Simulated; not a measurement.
Pm XVIII, 44 electrons, occupied as [Ar] 3d10 4s1 4p6 4d8 5p1 (not the ground configuration).

All-electron calculation, Dirac Kohn-Sham, exchange-only B88, spin-unpolarised, spherical densities, finite nucleus; open shells fill j = l - 1/2 first; Fermi nuclear charge, rms radius 4.962 fm. Program: a radial shooting solver on a logarithmic mesh with Libxc functionals.

Energy parts (eV):
total: -269669.33
kinetic: 291844.12
electron-nucleus: -641563.38
Hartree: 85831.96
exchange: -5782.03

Orbitals (lengths in bohr, moments of r in powers of bohr):
orbital,occ.,eigenvalue (eV),<r>,<r^4>,small-component weight
1s1/2,2,-45400.25,0.02318,1.417e-06,5.13e-02
2s1/2,2,-7728.187,0.09845,0.0002287,1.12e-02
2p1/2,2,-7341.616,0.08243,0.0001426,1.13e-02
2p3/2,4,-6781.067,0.08895,0.0001823,1.05e-02
3s1/2,2,-2007.272,0.2596,0.008976,3.52e-03
3p1/2,2,-1841.729,0.2491,0.008232,3.46e-03
3p3/2,4,-1728.402,0.2616,0.009876,3.26e-03
3d3/2,4,-1440.925,0.2330,0.007282,3.13e-03
3d5/2,6,-1416.335,0.2368,0.007703,3.07e-03
4s1/2,1,-698.9423,0.5691,0.1883,1.21e-03
4p1/2,2,-634.1133,0.5773,0.2060,1.15e-03
4p3/2,4,-606.0712,0.6001,0.2393,1.09e-03
4d3/2,4,-498.0865,0.6159,0.2853,9.71e-04
4d5/2,4,-492.5877,0.6228,0.2975,9.55e-04
4f5/2,0,-364.3110,0.6356,0.3651,7.38e-04
4f7/2,0,-363.2577,0.6383,0.3704,7.34e-04
5s1/2,0,-334.6461,1.090,2.361,4.89e-04
5p1/2,1,-308.6250,1.128,2.752,4.61e-04
5p3/2,0,-299.6074,1.162,3.083,4.44e-04
5d3/2,0,-256.9379,1.242,4.156,3.94e-04
5d5/2,0,-255.1437,1.252,4.279,3.90e-04
6p1/2,0,-185.9221,1.858,19.62,2.53e-04
6p3/2,0,-181.7554,1.900,21.45,2.46e-04

The highest occupied level is 5p1/2 at -308.62 eV. The configuration is held as typed, so some empty levels lie below it. The electron density at the nucleus is 4.913e+05 e/bohr^3. The density falls to 0.001 e/bohr^3 at r = 2.04 bohr.

Run time: the run behind this needed 0.12 s of wall time on one thread (processor not recorded).
